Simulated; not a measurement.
Results of a calculation; reference values are marked as such.
All-electron atom: Mn3+ in [Ar] 3d4 (the NIST ground configuration).

Level of theory: Dirac Kohn-Sham, BP86, spin-unpolarised, spherical densities, point nucleus; open shells fill j = l - 1/2 first (a radial shooting solver on a logarithmic mesh with Libxc functionals).

Energy parts (hartree):
part                       energy
total                 -1156.65051
kinetic                1171.59624
electron-nucleus      -2733.84219
Hartree                 457.02313
exchange-correlation    -51.42769

Orbitals (lengths in bohr, moments of r in powers of bohr; <r^-3> diverges for s and p1/2; r(90%) holds 90 % of the orbital's charge):
orbital  occ.  eigenvalue (hartree)  <r^-3>  r(90%)
1s1/2       2             -237.6697       -   0.109
2s1/2       2             -28.70186       -   0.433
2p1/2       2             -24.77558       -   0.402
2p3/2       4             -24.39212   409.2   0.406
3s1/2       2              -4.47529       -    1.26
3p1/2       2              -3.34934       -    1.36
3p3/2       4              -3.30126   51.65    1.37
3d3/2       4              -1.51740   4.832    1.74
3d5/2       0              -1.51220   4.761    1.74

The highest occupied level is 3d3/2 at -41.291 eV. Summed over all electrons, <r^2> = 13.27 bohr^2, which gives a Langevin (diamagnetic) susceptibility term of -10.5 x 10^-6 cm^3/mol. For comparison, the ionisation energy in NIST's Atomic Spectra Database is 51.2 eV (semi-empirical). In exact Kohn-Sham theory the highest level is minus the ionisation energy, but local and semilocal functionals leave it too shallow, through self-interaction and a potential that decays too fast; potentials with the right tail come closer.

Beside tabulated values, note that spin-unpolarised runs miss the spin-polarisation part of the exchange energy of open shells.

The run behind this needed 0.1 s on one thread of Intel Xeon Platinum 8488C. The host was shared, so the time is rough.
